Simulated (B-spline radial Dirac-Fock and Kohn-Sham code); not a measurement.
## At⁷³⁺: eigenvalues, ΔSCF and the reference

System: At⁷³⁺, 1s2 2s2 2p6 3s2.

The density-functional columns are spherical, spin-unpolarised Dirac-Kohn-Sham results without Breit or QED terms: −ε is minus the orbital energy of the initial state and ΔSCF the difference of two total energies. The reference in the last column comes from Dirac-Fock (average of configuration) total-energy differences with a finite nucleus, the Breit interaction including its frequency dependence, and self-energy and vacuum-polarisation corrections. All numbers are from a B-spline atomic structure program, in eV; a selection of levels is shown. The Kohn-Sham columns are given as differences from the reference. For the 1s level of heavy atoms much of the gap between ΔSCF and the reference is the Breit and QED part, -547.7 eV here; for other levels the error of the functional can be larger.

```
level  LDA −ε − DF  LDA ΔSCF − DF  Dirac-Fock
    K       -201.1         +546.1    102735.1
   L1       -206.7          -21.4     24081.5
   L2       -127.3         +100.9     23454.9
   L3       -153.3          +40.9     20804.3
   M1        -38.4          +35.2      9833.4
```

For the outermost level NIST gives 9830 ± 90 eV (theoretical); the differences from it are LDA −ε -34.94, LDA ΔSCF +38.66, Dirac-Fock +3.41 eV.

Values without a named source are computed, but for edge energies of neutral atoms, which are taken from tables.
